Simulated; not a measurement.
Reactions of CH₄Zn, SMILES `[CH3][ZnH]`.

Isolated molecules relaxed with PBE0-D4/def2-TZVP; ΔE leaves out vibrations. CCSD(T)/CBS adds triple-zeta CCSD(T) − MP2 to the extrapolated MP2 energy (def2 sets, frozen cores). This one scheme is used for every species. DFT in def2-TZVPP. B3LYP here is the variant with VWN-RPA as its local correlation; programs differ in this. For Ge outer-core shells are correlated without core-valence functions, which leaves a few kJ/mol of doubt a bond. Scalar relativity is left out up to krypton. One conformer a species, not always the lowest.

```json
{"reaction": "`[CH3][ZnH]` + `N=CCO` → `COCC=N` + `[ZnH2]`", "B3LYP-D4 (kJ/mol)": "84", "CCSD(T)/CBS(def2) (kJ/mol)": "93"}
{"reaction": "`[CH3][ZnH]` + `C[N](C)[Ge][N](C)C` → `[CH3][Zn][N](C)C` + `C[N](C)[GeH]`", "B3LYP-D4 (kJ/mol)": "39", "CCSD(T)/CBS(def2) (kJ/mol)": "35"}
{"reaction": "`[CH3][ZnH]` + CH₃NH₂ → `C[NH][ZnH]` + CH₄", "B3LYP-D4 (kJ/mol)": "-37", "CCSD(T)/CBS(def2) (kJ/mol)": "-35"}
{"reaction": "`[CH3][ZnH]` + `O[SiH2]F` → `F[SiH2][O][ZnH]` + CH₄", "B3LYP-D4 (kJ/mol)": "-106", "CCSD(T)/CBS(def2) (kJ/mol)": "-107"}
{"reaction": "`[CH3][ZnH]` + `CC1CO1` → `[ZnH][CH2]C1CO1` + CH₄", "B3LYP-D4 (kJ/mol)": "-9", "CCSD(T)/CBS(def2) (kJ/mol)": "-11"}
{"reaction": "`[CH3][ZnH]` + `NCF` → `FC[NH][ZnH]` + CH₄", "B3LYP-D4 (kJ/mol)": "-43", "CCSD(T)/CBS(def2) (kJ/mol)": "-43"}
```

Largest T1 diagnostic: 0.016, for `[ZnH2]`.

Wall times of runs on species here (3 to 19 atoms): PBE0-D4/def2-TZVPP single point (16 runs), 0.25 to 8 s each on 2 to 4 threads, plus one NVIDIA H100 GPU for 2 of the runs; PBE0-D4/def2-TZVP vibrational analysis (12 runs), 1.7 s to 3.2 min each on 2 to 4 threads, plus one NVIDIA H100 GPU for one of the runs. They ran on various AMD EPYC, Arm Neoverse and Intel Xeon processors (where recorded). Some hosts and some GPUs were shared, and the program was a development build.
